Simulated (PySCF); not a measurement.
Isomers of C7H14NP, mass 143.086 u with the commonest isotopes. Computed with PBE0/pcSseg-1 in PySCF (dipole) on a GFN2-xTB geometry, gas phase. One conformer each, none proved a minimum here; rigid rotors.

**Question.** Order these by rotational constant B, smallest first.
A. `[CH3:1]/[CH:2]=[CH:3]\[P@:4]1(=[NH:5])[CH2:6][C@H:7]([CH3:8])[CH2:9]1` with C2–C3–P4–N5 84°, C3–P4–C6–C7 -121°, P4–C6–C7–C8 139°, C6–C7–C9–P4 -17°, C3–P4–C9–C7 121°
B. `[NH:1]=[P@:2]12[CH2:3][CH2:4][CH2:5][C@H:6]1[CH2:7][CH2:8][CH2:9]2` with N1–P2–C3–C4 -110°, P2–C3–C4–C5 -45°, C3–C4–C5–C6 50°, C4–C5–C6–C7 -143°
C. `[CH3:1][C:2]([CH3:3])([CH3:4])[PH:5][CH2:6][CH2:7][C:8]#[N:9]` with C2–P5–C6–C7 173°, P5–C6–C7–C8 178°
D. `[CH3:1][CH2:2][N:3]([CH3:4])[P:5]1[CH2:6][CH:7]=[CH:8][CH2:9]1` with C1–C2–N3–C4 -175°, C2–N3–P5–C6 -157°, N3–P5–C6–C7 -95°, P5–C6–C7–C8 -8°, C7–C8–C9–P5 8°, N3–P5–C9–C8 89°
E. `[CH3:1][CH:2]([CH3:3])[CH2:4][PH:5][CH2:6][CH2:7][C:8]#[N:9]` with C1–C2–C4–P5 -65°, C2–C4–P5–C6 -169°, C4–P5–C6–C7 168°, P5–C6–C7–C8 178°
F. `[CH2:1]=[CH:2][P:3]([CH3:4])[N:5]1[CH2:6][CH2:7][CH2:8][CH2:9]1` with C1–C2–P3–C4 -112°, C2–P3–N5–C6 172°, P3–N5–C6–C7 85°, N5–C6–C7–C8 25°, C6–C7–C8–C9 -2°, C7–C8–C9–N5 -22°

**Answer.** E (437.9 MHz), C (575.1 MHz), A (937.1 MHz), D (966.2 MHz), F (1016 MHz), B (1596 MHz).

**Question.** Order these by rotational constant A, smallest first.
A. `[CH3:1][CH2:2][N:3]([CH3:4])[P:5]1[CH2:6][CH:7]=[CH:8][CH2:9]1` with C1–C2–N3–C4 -175°, C2–N3–P5–C6 -157°, N3–P5–C6–C7 -95°, P5–C6–C7–C8 -8°, C7–C8–C9–P5 8°, N3–P5–C9–C8 89°
B. `[CH2:1]=[CH:2][P:3]([CH3:4])[N:5]1[CH2:6][CH2:7][CH2:8][CH2:9]1` with C1–C2–P3–C4 -112°, C2–P3–N5–C6 172°, P3–N5–C6–C7 85°, N5–C6–C7–C8 25°, C6–C7–C8–C9 -2°, C7–C8–C9–N5 -22°
C. `[NH:1]=[P@:2]12[CH2:3][CH2:4][CH2:5][C@H:6]1[CH2:7][CH2:8][CH2:9]2` with N1–P2–C3–C4 -110°, P2–C3–C4–C5 -45°, C3–C4–C5–C6 50°, C4–C5–C6–C7 -143°
D. `[CH3:1][CH:2]([CH3:3])[CH2:4][PH:5][CH2:6][CH2:7][C:8]#[N:9]` with C1–C2–C4–P5 -65°, C2–C4–P5–C6 -169°, C4–P5–C6–C7 168°, P5–C6–C7–C8 178°
E. `[CH3:1][C:2]([CH3:3])([CH3:4])[PH:5][CH2:6][CH2:7][C:8]#[N:9]` with C2–P5–C6–C7 173°, P5–C6–C7–C8 178°
F. `[CH3:1]/[CH:2]=[CH:3]\[P@:4]1(=[NH:5])[CH2:6][C@H:7]([CH3:8])[CH2:9]1` with C2–C3–P4–N5 84°, C3–P4–C6–C7 -121°, P4–C6–C7–C8 139°, C6–C7–C9–P4 -17°, C3–P4–C9–C7 121°

**Answer.** C (1775 MHz), F (2211 MHz), B (2375 MHz), A (2646 MHz), E (3087 MHz), D (4334 MHz).

**Question.** Order these by rotational constant C, smallest first.
A. `[CH3:1][CH:2]([CH3:3])[CH2:4][PH:5][CH2:6][CH2:7][C:8]#[N:9]` with C1–C2–C4–P5 -65°, C2–C4–P5–C6 -169°, C4–P5–C6–C7 168°, P5–C6–C7–C8 178°
B. `[NH:1]=[P@:2]12[CH2:3][CH2:4][CH2:5][C@H:6]1[CH2:7][CH2:8][CH2:9]2` with N1–P2–C3–C4 -110°, P2–C3–C4–C5 -45°, C3–C4–C5–C6 50°, C4–C5–C6–C7 -143°
C. `[CH3:1]/[CH:2]=[CH:3]\[P@:4]1(=[NH:5])[CH2:6][C@H:7]([CH3:8])[CH2:9]1` with C2–C3–P4–N5 84°, C3–P4–C6–C7 -121°, P4–C6–C7–C8 139°, C6–C7–C9–P4 -17°, C3–P4–C9–C7 121°
D. `[CH3:1][CH2:2][N:3]([CH3:4])[P:5]1[CH2:6][CH:7]=[CH:8][CH2:9]1` with C1–C2–N3–C4 -175°, C2–N3–P5–C6 -157°, N3–P5–C6–C7 -95°, P5–C6–C7–C8 -8°, C7–C8–C9–P5 8°, N3–P5–C9–C8 89°
E. `[CH3:1][C:2]([CH3:3])([CH3:4])[PH:5][CH2:6][CH2:7][C:8]#[N:9]` with C2–P5–C6–C7 173°, P5–C6–C7–C8 178°

**Answer.** A (412.3 MHz), E (548.4 MHz), C (819.4 MHz), D (905.4 MHz), B (1131 MHz).

| SMILES | point group | Ia (u·Å²) | Ib (u·Å²) | Ic (u·Å²) | κ | μa (D) | μb (D) | μc (D) |
| --- | --- | --- | --- | --- | --- | --- | --- | --- |
| C/C=C\[P@]1(=N)C[C@H](C)C1 | C1 | 228.59 | 539.28 | 616.76 | -0.83 | 0.87 | 3.39 | 0.62 |
| N=[P@]12CCC[C@H]1CCC2 | C1 | 284.79 | 316.57 | 447.03 | 0.45 | 1.24 | 3.03 | 1.19 |
| C=CP(C)N1CCCC1 | C1 | 212.77 | 497.47 | 619.20 | -0.74 | 0.38 | 0.09 | 0.39 |
| CCN(C)P1CC=CC1 | C1 | 191.03 | 523.08 | 558.18 | -0.93 | 0.17 | 1.17 | 0.30 |
| CC(C)CPCCC#N | C1 | 116.61 | 1154.17 | 1225.73 | -0.99 | 3.88 | 0.64 | 0.96 |
| CC(C)(C)PCCC#N | C1 | 163.72 | 878.77 | 921.58 | -0.98 | 3.95 | 0.80 | 0.56 |

Run times: 6 timed runs behind this (PBE0/pcSseg-1 NMR shielding; inputs of 23 atoms) needed 51 s to 2.6 min of wall time each (median 2 min), on one thread of various Arm Neoverse and Intel Xeon processors (where recorded). Some hosts were shared with other jobs.
